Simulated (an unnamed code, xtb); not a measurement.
## Two isomers of CH2BCl2F

Structure a is `FCB(Cl)Cl`, a singlet and structure b is `FB(Cl)CCl`, a singlet. Both are isolated molecules in the gas phase, relaxed with PBE0-D3(BJ)/def2-SVP; the shapes shown needn't be the lowest conformers.

a (Å):

```xyz
7

C     2.1942   -0.8402    2.5747
B     1.3710   -0.1939    1.4027
Cl    2.2378    0.2846   -0.0417
Cl   -0.3452    0.0504    1.5095
F     1.4414   -1.1844    3.6638
H     2.7215   -1.7340    2.1873
H     2.9916   -0.1343    2.8795
```

b (Å):

```xyz
7

C     2.1894    0.5338    1.8747
B     0.7303    0.7795    1.3460
Cl    0.4094    1.1862   -0.3266
Cl    2.6632    2.1595    2.4886
F    -0.2928    0.7031    2.1705
H     2.9113    0.2409    1.1031
H     2.2320   -0.1682    2.7184
```

Quicker runs give these differences E(b) − E(a): GFN2-xTB −10.6 kcal/mol; HF/STO-3G −23.4 kcal/mol (at GFN2-xTB geometries); r2SCAN-D4/def2-SVP −18.8 kcal/mol (at GFN2-xTB geometries).

**Question.** Estimate E(b) − E(a) at the level CCSD(T)/def2-SVP + ΔMP2/def2-TZVPP.

**Answer.** Calculated at CCSD(T)/def2-SVP + ΔMP2/def2-TZVPP: E(b) − E(a) = −19.9 kcal/mol, so structure b lies lower.

The same difference at several levels:

```tsv
level	geometry	E(b) − E(a) (kcal/mol)	departure from the last row (kcal/mol)	job, with rough time for the two
GFN2-xTB	GFN2-xTB	−10.6	+9.3	optimisation
HF/STO-3G	GFN2-xTB	−23.4	−3.5	single point, 2.1 s
r2SCAN-D4/def2-SVP	GFN2-xTB	−18.8	+1.1	single point, 12 s
PBE0-D3(BJ)/def2-SVP	PBE0-D3(BJ)/def2-SVP	−17.5	+2.4	optimisation, 2.4 min
HF/def2-SVP	PBE0-D3(BJ)/def2-SVP	−17.9	+2.0	part of the CCSD(T) run
MP2/def2-SVP	PBE0-D3(BJ)/def2-SVP	−19.2	+0.7	part of the CCSD(T) run
CCSD(T)/def2-SVP	PBE0-D3(BJ)/def2-SVP	−18.5	+1.4	single point
CCSD(T)/def2-SVP + ΔMP2/def2-TZVPP	PBE0-D3(BJ)/def2-SVP	−19.9		single point, 90 s
```

As drawn, b has 1 B–F, 1 C–Cl in place of 1 C–F, 1 B–Cl.

The levels shown agree on the order. The largest departure from CCSD(T)/def2-SVP + ΔMP2/def2-TZVPP is that of GFN2-xTB, 9.3 kcal/mol. The last row adds to CCSD(T) the change of the MP2 difference between the two basis sets, here −1.4 kcal/mol.

With harmonic frequencies from PBE0-D3(BJ)/def2-SVP (ideal gas, rigid rotor, one conformer each, 298.15 K, 1 atm): on the last row, ΔE + ΔZPE = −19.7 kcal/mol. A mode under 50 cm⁻¹ makes harmonic enthalpies and free energies unreliable, so none is given.

The correlated steps freeze 13 core orbitals. Programs: unnamed code, xtb 6.7.1; the last row on 1 thread of AMD EPYC (Zen 3) on a shared host.
